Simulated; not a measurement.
All-electron atom: Fr LXXIII in [Ne] 3s2 3p3.

Method: Dirac Kohn-Sham, PBE, spin-unpolarised, spherical densities, point nucleus; open shells are shared between the two j in proportion to 2j + 1; computed with a radial shooting solver on a logarithmic mesh with Libxc functionals.

Energy parts (Ry):
part                       energy
total                 -35561.1620
kinetic                44373.6563
electron-nucleus      -82512.2423
Hartree                 2982.0587
exchange-correlation    -404.6348

Orbitals (lengths in bohr, moments of r in powers of bohr; r(max) is where P^2 peaks):
orbital,occ.,eigenvalue (Ry),<r>,r(max)
1s1/2,2,-7916.211,0.01478,0.008937
2s1/2,2,-1816.757,0.06080,0.05246
2p1/2,2,-1771.283,0.04955,0.03792
2p3/2,4,-1552.521,0.05880,0.04609
3s1/2,2,-729.3748,0.1489,0.1420
3p1/2,1,-712.6915,0.1390,0.1311
3p3/2,2,-653.7775,0.1529,0.1455

The highest occupied level is 3p3/2 at -8895.1 eV. For comparison, the ionisation energy in NIST's Atomic Spectra Database is 8950 eV (theoretical). In exact Kohn-Sham theory the highest level is minus the ionisation energy, but local and semilocal functionals leave it too shallow, through self-interaction and a potential that decays too fast; potentials with the right tail come closer.

Beside tabulated values, note that spin-unpolarised runs miss the spin-polarisation part of the exchange energy of open shells.

Cost: the run behind this took 0.05 s (wall time) on one thread (processor not recorded).
